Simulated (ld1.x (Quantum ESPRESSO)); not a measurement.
## Plane-wave convergence, TM semilocal potential for germanium

- Element: Ge
- Generator: ld1.x (Quantum ESPRESSO) 7.5
- Type: norm-conserving Troullier–Martins (semilocal form)
- Functional: PBEsol
- Relativity: scalar-relativistic
- Frozen core: [Ar] 3d10
- Valence charge: 4
- Reference configuration: 4s1 4p3
- Partial waves: 4p (bound): rc 2.15 bohr; 4s (bound): rc 1.70 bohr
- Local potential: the s channel
- Core correction: none

The pseudo-atom Hamiltonian at the reference potential is diagonalised in spherical Bessel functions j_l(qr) that vanish at 20 bohr, with q² up to the cutoff. All-electron valence levels (Ry): 4p -0.3372, 4s -0.9334.

How do the lowest levels (Ry) of each channel move with the cutoff, and are there ghosts?

```
cutoff (Ry)     p #1    p #2     s #1     s #2  Σ f·Δε (mRy)
          8  -0.3323  0.0250  -0.8774  -0.0290          70.8
         12  -0.3343  0.0249  -0.9199  -0.0326          22.1
         15  -0.3362  0.0248  -0.9260  -0.0332          10.4
         21  -0.3371  0.0247  -0.9276  -0.0334           6.3
         25  -0.3371  0.0247  -0.9283  -0.0334           5.5
         35  -0.3372  0.0247  -0.9320  -0.0337           1.5
         40  -0.3372  0.0247  -0.9329  -0.0338           0.5
         50  -0.3372  0.0247  -0.9332  -0.0338           0.2
        400  -0.3372  0.0247  -0.9334  -0.0338           0.0
```

Result: no extra level below or beside the all-electron valence levels (p, s tested); the semilocal form is local in each channel, so this says nothing of the separable form that plane-wave codes build from it; 10 mRy is reached at 18 Ry and 1 mRy at 40 Ry.

Time and hardware: the run behind this took 3.7 s on one thread (processor not recorded).
